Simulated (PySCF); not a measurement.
Bonds: In1-C2 2.095 Å, In1-C4 2.095 Å, In1-C6 2.095 Å, C2-N3 1.160 Å, C4-N5 1.160 Å, C6-N7 1.160 Å.

Geometry: PBE0-D3(BJ)/def2-SVP; GIAO absolute shieldings from PySCF 2.14.0 with density-fitted response routines, gas phase, scalar relativity only through the core potential, averaged over equivalent atoms.

At PBE0/pcSseg-1 (def2-TZVP on In) (152 basis functions, 13 s wall time on 1 thread of an x86-64 server CPU, shared host):
```json
{"atoms": "C2/C4/C6", "σ (ppm)": "64.9"}
{"atoms": "N3/N5/N7", "σ (ppm)": "-120.9"}
```

Question: Predict the values at B3LYP/pcSseg-1 (def2-TZVP on In) on the same geometry.

Answer: 
```json
{"atoms": "C2/C4/C6", "σ at B3LYP/pcSseg-1 (def2-TZVP on In)": "61.7", "change": "-3.2"}
{"atoms": "N3/N5/N7", "σ at B3LYP/pcSseg-1 (def2-TZVP on In)": "-124.2", "change": "-3.3"}
```

The largest change is at N3/N5/N7 (nitrogen bonded to C). Cost: 152 basis functions, 13 s wall time on 1 thread of an x86-64 server CPU, shared host.

In is described by an effective core potential, so it has no shielding of its own here; spin–orbit effects on the atoms bonded to it, which can be large, are absent, and the values of these neighbours are rough.
